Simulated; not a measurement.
Gas-phase electronic energies from the program, PBE0-D4/def2-TZVP geometries. CCSD(T)/CBS is the MP2 limit (def2-TZVPP, def2-QZVPP) plus CCSD(T) − MP2 in def2-TZVPP, frozen cores. Functionals use def2-TZVPP. For Mg outer-core shells are correlated without core-valence functions, which leaves a few kJ/mol of doubt a bond. Scalar relativity is left out up to krypton. Each species was taken in one conformer, which may not be the lowest.

`[F][Mg][F]` + `[CH3][Zn][NH2]` → `[NH2][Mg][F]` + `[CH3][Zn][F]`  (redistribution)

(1) Is it downhill or uphill in electronic energy at CCSD(T)/CBS, and by how much? (Estimate.)

(2) What do these levels give: BHLYP-D4, r2SCAN, PBE0, r2SCAN0, BHLYP, LC-ωPBE, HF/def2-TZVPP, MP2/def2-TZVPP, CCSD/def2-TZVPP, CCSD(T)/def2-TZVPP, HF/CBS(def2), MP2/CBS(def2)? (Best estimate.)

Largest T1 diagnostic among the species: 0.016.

Answers

(1) Computed: Uphill: ΔE = +48.3 kJ/mol.

(2) The calculation gave: BHLYP-D4 43.9, r2SCAN 46.5, PBE0 46.4, r2SCAN0 47.0, BHLYP 42.9, LC-ωPBE 48.6, HF/def2-TZVPP 37.0, MP2/def2-TZVPP 53.4, CCSD/def2-TZVPP 46.1, CCSD(T)/def2-TZVPP 47.7, HF/CBS(def2) 38.8, MP2/CBS(def2) 54.0 kJ/mol.

In def2-TZVPP, CCSD(T) changes the Hartree–Fock value by +10.7 kJ/mol (the triples alone add +1.6 kJ/mol) and MP2 by +16.3 kJ/mol. Leaving LDA and LC-ωPBE aside and taking each functional with its dispersion term where it has one, the values, not all of them listed here, spread over 6.2 kJ/mol, from B97M-V to PBE-QIDH. LDA lies +3.7 kJ/mol from PBE without D4.

Wall-clock times of runs on species here (3 to 8 atoms): PBE0-D4/def2-TZVPP single point (4 runs), 0.65 to 1.3 s each on 2 to 4 threads; B97M-V/def2-TZVPP single point (4 runs), 2 to 4.4 s each on 2 to 4 threads; MP2/def2-QZVPP single point, 6 s on 2 threads; PBE0-D4/def2-TZVP vibrational analysis (4 runs), 13 to 43 s each on 2 to 4 threads. They ran on Arm Neoverse V2 or Intel Xeon 6975P-C (where recorded). Some hosts were shared, so the times are rough. The program was a development build.
